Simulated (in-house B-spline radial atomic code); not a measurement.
RPA and G0W0 for No2+, [Rn] 5f14, as one setting changes: the share of exact exchange in the PBE hybrid start. A dash marks a level of low quasi-particle weight. Computed with a B-spline radial code for spherical atoms: all electrons, scalar-relativistic (spin-free one-electron X2C), finite nucleus, each spin shell either full or empty, empty states to l = 9 with an (l + 1/2)⁻⁴ tail; G0W0 by contour deformation at full frequency.

Without the two-electron picture change, the correlation of inner shells comes somewhat too large for so heavy an element.

```csv
share of exact exchange in the PBE hybrid start,mean-field level (eV),G0W0 level (eV),RPA correlation (Eh)
0,-20.727,5f -27.955,-9.8528
0.1,-21.618,5f -27.992,-9.7835
0.2,-22.518,5f -27.990,-9.7165
0.3,-23.427,5f -27.962,-9.6515
0.4,-24.346,5f -27.914,-9.5884
0.5,-25.274,5f -27.850,-9.527
0.6,-26.211,5f -27.774,-9.4672
0.7,-27.156,5f -27.688,-9.4089
0.8,?,?,?
0.9,?,?,?
1,-30.04,5f -27.384,-9.242
```

(1) What belongs in the row for 0.8?

(2) What belongs in the row for 0.9?

(3) At what share of exact exchange does G0W0 leave the highest level unchanged?

Results:

(1) mean-field level (eV): -28.110; G0W0 level (eV): 5f -27.593; RPA correlation (Eh): -9.352.

(2) mean-field level (eV): -29.072; G0W0 level (eV): 5f -27.491; RPA correlation (Eh): -9.2964.

(3) Near 0.75, where the shift changes sign (-0.532 eV at 0.7, +0.516 eV at 0.8).

Time and hardware: 8 timed runs behind this needed 6.2 to 7.1 s of wall time each (median 6.7 s), on one thread (processor not recorded).
